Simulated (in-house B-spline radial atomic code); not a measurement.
**Binding energies in the radon ion Rn⁶²⁺**

NIST's tabulated ground configuration is [Ar] 3d6; each binding energy is the energy of the ion with one electron taken from that subshell, relaxed, less that of the parent. Level of theory: Dirac-Hartree-Fock, average of configuration, Fermi nucleus of rms radius 5.6915 fm; calculated with an all-electron radial atomic-structure program (B-spline basis). Energies include first-order Breit, QED and recoil terms.

```json
{"subshell": "1s", "X-ray name": "K", "binding energy (eV)": "102780", "-ε (eV)": "103410.5", "relaxation (eV)": "48.7"}
{"subshell": "2s", "X-ray name": "L1", "binding energy (eV)": "22314.7", "-ε (eV)": "22409.0", "relaxation (eV)": "15.2"}
{"subshell": "2p1/2", "X-ray name": "L2", "binding energy (eV)": "21621.9", "-ε (eV)": "21718.3", "relaxation (eV)": "19.2"}
{"subshell": "2p3/2", "X-ray name": "L3", "binding energy (eV)": "18874.6", "-ε (eV)": "18936.5", "relaxation (eV)": "15.6"}
{"subshell": "3s", "X-ray name": "M1", "binding energy (eV)": "8336.5", "-ε (eV)": "8357.7", "relaxation (eV)": "2.2"}
{"subshell": "3p1/2", "X-ray name": "M2", "binding energy (eV)": "8041.5", "-ε (eV)": "8062.4", "relaxation (eV)": "2.8"}
{"subshell": "3p3/2", "X-ray name": "M3", "binding energy (eV)": "7357", "-ε (eV)": "7370.0", "relaxation (eV)": "2.1"}
{"subshell": "3d", "X-ray name": "M4,5", "binding energy (eV)": "6865.1", "-ε (eV)": "6874.1", "relaxation (eV)": "3.0"}
```

Relaxation = -ε minus the binding energy without Breit, QED and recoil terms.

Emission lines follow as differences of binding energies, with λ = 12398.42 eV·Å / E:

| line | holes | energy (eV) | wavelength (Å) |
| --- | --- | --- | --- |
| K-L3 | 1s → 2p3/2 | 83905.1 | 0.14777 |
| K-L2 | 1s → 2p1/2 | 81157.8 | 0.15277 |
| K-M3 | 1s → 3p3/2 | 95422.7 | 0.12993 |
| L1-M3 | 2s → 3p3/2 | 14957.7 | 0.8289 |
| L3-M1 | 2p3/2 → 3s | 10538.1 | 1.1765 |

Question: What screening constant σ does Moseley's law, E = (3/4)·13.6057 eV·(Z - σ)², need for K-L3?

Answer: σ = -4.68.

Moseley's non-relativistic formula needs a falling, then negative, screening constant for heavy elements, because relativity binds the 1s electron more strongly than the formula allows.

Question: What does it cost to remove both a 2p3/2 and a 2p1/2 electron?

Answer: 40890 eV, which is 393.9 eV more than the two single binding energies together.

Question: What does it cost to remove both a 2p3/2 and a 3s electron?

Answer: 27401 eV, which is 190.1 eV more than the two single binding energies together.

Question: What does it cost to remove both a 1s and a 2p3/2 electron?

Answer: 122160 eV, which is 505.3 eV more than the two single binding energies together.

Timing: 14 timed runs behind this took 0.37 to 0.75 s of wall time each (median 0.58 s), on one thread (processor not recorded).
